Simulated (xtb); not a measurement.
Someone meant to run GFN2-xTB in xtb on CH3Te, charge +1, singlet, at a GFN2-xTB geometry (a state made from the parent by changing its charge).

Input for xtb:
```
$ xtb mol.xyz --gfn 2 --chrg 1 --uhf 0 --json

# file mol.xyz
4

C    -1.78585187   -0.11350895    0.03121048
Te    0.32967253    0.01682145   -0.00433466
H    -2.16148071   -0.84754375   -0.69940252
H    -2.16932593   -0.24143550    1.05604311
H    -2.09705358    0.89531761   -0.31850103
```

It wrote (shortened):

```
   ID    Z sym.   atoms
    1    6 C      1
    2   52 Te     2
    3    1 H      3, 4

           -------------------------------------------------
          |                Calculation Setup                |
           -------------------------------------------------

           -------------------------------------------------
          |                 G F N 2 - x T B                 |
           -------------------------------------------------

          ...................................................
          :                      SETUP                      :
          :.................................................:
          :  # basis functions                  16          :
          :  # atomic orbitals                  15          :
          :  # shells                            7          :
          :  # electrons                        11          :
          :  max. iterations                   250          :
          :  Hamiltonian                  GFN2-xTB          :
          :  restarted?                      false          :
          :  GBSA solvation                  false          :
          :  PC potential                    false          :
          :  electronic temp.          300.0000000     K    :
          :  accuracy                    1.0000000          :
          :  -> integral cutoff          0.2500000E+02      :
          :  -> integral neglect         0.1000000E-07      :
          :  -> SCF convergence          0.1000000E-05 Eh   :
          :  -> wf. convergence          0.1000000E-03 e    :
          :  Broyden damping             0.4000000          :
          :  net charge                          1          :
          :  unpaired electrons                  0          :
          ...................................................

 iter      E             dE          RMSdq      gap      omega  full diag
   1     -4.9693375 -0.496934E+01  0.188E+01    2.23       0.0  T
   2     -3.0856421  0.188370E+01  0.273E+01    0.11       1.0  T
   3     -5.6255972 -0.253996E+01  0.140E+01    1.30       1.0  T
   4     -5.6099313  0.156659E-01  0.140E+01    1.35       1.0  T
   5     -5.4912907  0.118641E+00  0.146E+01    0.63       1.0  T
   6     -5.3318758  0.159415E+00  0.139E+01    0.50       1.0  T
   7     -5.4818418 -0.149966E+00  0.109E+01    0.60       1.0  T
   8     -5.4851868 -0.334503E-02  0.103E+01    0.61       1.0  T
   9     -5.6452678 -0.160081E+00  0.365E+00    0.83       1.0  T
[...]
         :: total energy              -5.630481886294 Eh    ::
[...]
        12                         -0.2957917              -8.0489
        13                         -0.1283807              -3.4934
        14                         -0.0508372              -1.3834
        15                          0.0340627               0.9269
      -------------------------------------------------------------
                  HL-Gap            0.0355039 Eh            0.9661 eV
             Fermi-level           -0.6875296 Eh          -18.7086 eV

     #   Z          covCN         q      C6AA      α(0)
     1   6 C        2.745     0.044    26.998     8.508
     2  52 Te       0.900     0.386   398.518    37.205
     3   1 H        0.923     0.285     0.754     1.358
     4   1 H        0.923     0.285     0.754     1.358

 Mol. C6AA /au·bohr⁶  :        720.685411
 Mol. C8AA /au·bohr⁸  :      55146.091506
 Mol. α(0) /au        :         48.429148

Wiberg/Mayer (AO) data.
largest (>0.10) Wiberg bond orders for each atom

 ---------------------------------------------------------------------------
     #   Z sym  total        # sym  WBO       # sym  WBO       # sym  WBO
 ---------------------------------------------------------------------------
     1   6 C    3.818 --     2 Te   2.161     3 H    0.829     4 H    0.829
     2  52 Te   2.337 --     1 C    2.161
     3   1 H    0.918 --     1 C    0.829
     4   1 H    0.918 --     1 C    0.829
 ---------------------------------------------------------------------------

Topologies differ in total number of bonds
Writing topology from bond orders to xtbtopo.mol

molecular dipole:
                 x           y           z       tot (Debye)
 q only:       -2.241      -0.584       0.192
   full:       -1.142      -0.441       0.147       3.134
molecular quadrupole (traceless):
                xx          xy          yy          xz          yz          zz
 q only:        8.984       3.657      -5.123      -1.206       0.515      -3.862
  q+dip:       10.094       4.138      -6.002      -1.367       0.772      -4.092
   full:        6.718       3.152      -4.024      -1.047       0.539      -2.694

           -------------------------------------------------
          | TOTAL ENERGY               -5.630481886294 Eh   |
          | GRADIENT NORM               0.088125858286 Eh/α |
          | HOMO-LUMO GAP               0.966111137559 eV   |
           -------------------------------------------------

normal termination of xtb
```

Problem. Find the mistake and give the fix.

Solution. The first line of the XYZ file counts one atom too few. The run ends without an error, but with the wrong result: -5.63048 Eh against -6.19744 Eh for the correct input (355.8 kcal/mol). Signs: gap 0.97 eV in place of 0.46 eV; gradient norm 0.088 Eh/bohr in place of 0.000 Eh/bohr. Mend: give the true count.
```diff
 # file mol.xyz
-4
+5
```
